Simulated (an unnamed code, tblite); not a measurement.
Forces on Ru(C5H4Me)(CO)2(OH) (C8H8O3Ru) at its r2SCAN-D4/def2-SVP geometry. Total charge 0; singlet.

In the def2 sets Ru takes a core potential; there is no spin–orbit coupling. The xTB rows come from tblite.

GFN1-xTB (tblite), largest force 2.33 eV/Å:

```xyz
20
positions Å, forces eV/Å
Ru   -0.029    0.646   -0.753   -0.632   -0.478    1.310
C     0.137   -0.836    1.000   -0.639    0.469   -0.838
C     1.411   -1.318    1.619    0.357   -0.220    0.254
C    -0.662    0.262    1.435    0.115    0.026   -0.286
C    -1.830    0.359    0.628    0.675   -0.113   -0.562
C    -1.768   -0.706   -0.342    0.299    0.203    0.264
C    -0.565   -1.436   -0.115    0.033    0.258    0.181
H     2.057   -1.806    0.875   -0.226    0.116    0.195
H     1.206   -2.050    2.418   -0.025    0.237   -0.251
H     1.971   -0.482    2.062   -0.195   -0.225   -0.100
H    -0.365    0.982    2.199   -0.231   -0.352   -0.025
H    -2.621    1.102    0.725    0.118   -0.382    0.114
H    -2.522   -0.930   -1.098    0.121   -0.068    0.360
H    -0.238   -2.318   -0.668   -0.216    0.129    0.294
C    -0.788    1.510   -2.201   -0.994    1.195   -1.649
O    -1.322    1.994   -3.106    0.796   -0.798    1.282
C     1.457    0.157   -1.733    1.993   -0.571   -1.072
O     2.370   -0.234   -2.328   -1.431    0.532    0.828
O     0.824    2.303    0.037    0.086   -0.094   -0.689
H     1.277    2.801   -0.656   -0.003    0.135    0.391
```

GFN2-xTB (tblite), largest force 1.22 eV/Å:

```
Ru -0.564 -0.935 -0.166
C -0.506 0.375 -0.770
C 0.312 -0.249 0.286
C 0.203 0.126 -0.348
C 0.506 -0.121 -0.549
C 0.037 0.403 0.245
C 0.274 0.179 0.309
H -0.232 0.138 0.217
H 0.016 0.221 -0.230
H -0.215 -0.250 -0.137
H -0.240 -0.368 0.032
H 0.065 -0.397 0.156
H 0.025 -0.122 0.340
H -0.217 0.020 0.301
C -0.407 0.588 -0.848
O 0.540 -0.518 0.938
C 0.958 -0.226 -0.572
O -0.977 0.389 0.626
O 0.383 0.562 -0.146
H 0.040 0.186 0.314
```

B97M-V/def2-TZVP (unnamed code), largest force 1.37 eV/Å:

```
Ru -0.236 -0.217 0.478
C -0.286 0.146 -0.144
C 0.093 -0.017 0.050
C 0.026 -0.082 -0.120
C 0.086 -0.014 -0.006
C 0.015 -0.092 0.056
C -0.090 0.030 0.084
H -0.262 0.190 0.318
H 0.096 0.294 -0.323
H -0.228 -0.356 -0.182
H -0.135 -0.355 -0.418
H 0.422 -0.393 -0.057
H 0.417 0.130 0.387
H -0.160 0.473 0.273
C -0.569 0.587 -1.101
O 0.500 -0.456 0.860
C 1.075 -0.409 -0.743
O -0.866 0.368 0.563
O 0.268 0.328 -0.314
H -0.167 -0.155 0.336
```

Wall times with 20 atoms in the input: B97M-V/def2-TZVP single point in the unnamed code, 48 s on 4 threads, on Arm Neoverse V2. The hosts were shared, so the times are rough. The unnamed code was a development build.
